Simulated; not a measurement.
Input (CCSD(T)/def2-TZVPPD):
A basis named .json is the Basis Set Exchange file of that set.

Input:
```yaml
crystal:
  periodic: [false, false, false]
  atoms:
    - {symbol: Re, position_ang: [0.06611027, -0.07639622, 0.06696306]}
    - {symbol: O, position_ang: [0.91796332, 0.58469534, -1.26759985]}
    - {symbol: O, position_ang: [-1.53774712, 0.13151920, 0.63982120]}
basis:
  gaussian:
    orbitals: def2-TZVPPD.json
total_charge: 1
magnetization: {spin_polarized: true, initial_magnetization: 2}
correlation: {method: ccsd_t, electrons: outside_noble_gas}
```

End of the output:

```
mean field: 0.40 GiB planned
mean field evaluation 1: about -6155.3881 eV, gradient 7.2e1 eV
mean field evaluation 2: about -6155.4033 eV, gradient 7.2e1 eV
mean field evaluation 4: about -6174.4774 eV, gradient 6.9e0 eV
mean field evaluation 8: about -6175.0863 eV, gradient 1.2e0 eV
mean field evaluation 16: about -6176.3157 eV, gradient 1.4e0 eV
mean field evaluation 32: about -6176.9911 eV, gradient 4.3e-1 eV
mean field evaluation 64: about -6120.6329 eV, gradient 5.7e2 eV
mean field evaluation 96: about -6177.0095 eV, gradient 1.3e-1 eV
mean field evaluation 128: about -6169.1386 eV, gradient 2.2e0 eV
mean field evaluation 160: about -6170.8503 eV, gradient 2.9e0 eV
mean field evaluation 192: about -6174.3771 eV, gradient 1.7e1 eV
mean field evaluation 224: about -6175.0387 eV, gradient 2.8e0 eV
mean field evaluation 256: about -6175.0224 eV, gradient 9.4e-1 eV
mean field evaluation 288: about -6176.0850 eV, gradient 5.7e0 eV
mean field evaluation 320: about -6171.2476 eV, gradient 2.7e0 eV
mean field evaluation 352: about -6175.2685 eV, gradient 6.8e-1 eV
mean field evaluation 384: about -6175.4468 eV, gradient 3.0e-3 eV
mean field evaluation 416: about -6175.4476 eV, gradient 5.5e-1 eV
mean field evaluation 448: about -6174.4856 eV, gradient 6.2e-1 eV
mean field evaluation 480: about -6174.4765 eV, gradient 5.0e-2 eV
mean field evaluation 512: about -6174.4857 eV, gradient 6.2e-1 eV
mean field evaluation 544: about -6174.4765 eV, gradient 5.0e-2 eV
mean field evaluation 576: about -6175.3509 eV, gradient 8.0e-1 eV
mean field evaluation 608: about -6175.5094 eV, gradient 2.2e0 eV
mean field evaluation 640: about -6175.5487 eV, gradient 1.7e0 eV
mean field -6177.00980090 eV, -227.0009232555 hartree, gradient 1.6e-6 eV, S^2 3.488255; 13 other end points of the search recorded, 0 dependent functions left out
determinant -6177.00980090 eV, -227.0009232555 hartree, with singles and doubles -6193.50449171 eV, -227.6070919622 hartree
determinant -6176.35592339 eV, -226.9768937003 hartree, with singles and doubles -6193.95989089 eV, -227.6238275734 hartree
determinant -6175.50227767 eV, -226.9455227985 hartree, with singles and doubles -6193.63303765 eV, -227.6118159383 hartree
determinant -6175.44678874 eV, -226.9434836179 hartree, with singles and doubles -6193.47567640 eV, -227.6060330192 hartree
determinant -6175.03670082 eV, -226.9284131648 hartree, with singles and doubles -6194.30273121 eV, -227.6364267229 hartree
determinant -6177.00980090 eV, -227.0009232555 hartree, with singles and doubles -6193.74796717 eV, -227.6160395203 hartree
determinant -6176.35592339 eV, -226.9768937003 hartree, with singles and doubles -6194.28451591 eV, -227.6357573228 hartree
determinant -6175.03670082 eV, -226.9284131648 hartree, with singles and doubles -6194.26691132 eV, -227.6351103659 hartree
6 core orbitals not correlated
reference -6175.03670082 eV, -226.9284131648 hartree; 10, 8 occupied and 123, 125 virtual orbitals, 890 factors
second order -20.35718404 eV of doubles, -0.00000000 eV of singles
coupled cluster: 1.27 GiB planned
cycle   1  -19.23021183 eV  change   -1.3e-6 eV  update   3.0e-6
coupled cluster: 1.27 GiB planned
perturbative correction -1.54306023 eV, -0.0567064177 hartree
WARN: the results are in doubt because among natural orbitals full CI differs from the method by -0.125 eV
Total energy: -6195.80997288 eV, -227.6918168327 hartree
In doubt: among natural orbitals full CI differs from the method by -0.125 eV
```

This state (charge 1, triplet) is run at the relaxed geometry of the species with charge 0 and multiplicity 4.

The program attaches cautions to this result: large difference.

The reference determinant (-6175.0367 eV) is a saddle point of the unrestricted Hartree-Fock energy, not the lowest solution found (-6177.0098 eV, <S^2> 3.49). It is spin-contaminated: <S^2> is 2.27 against 2.00 for a pure state. The T1 diagnostic on it is large, 0.072.
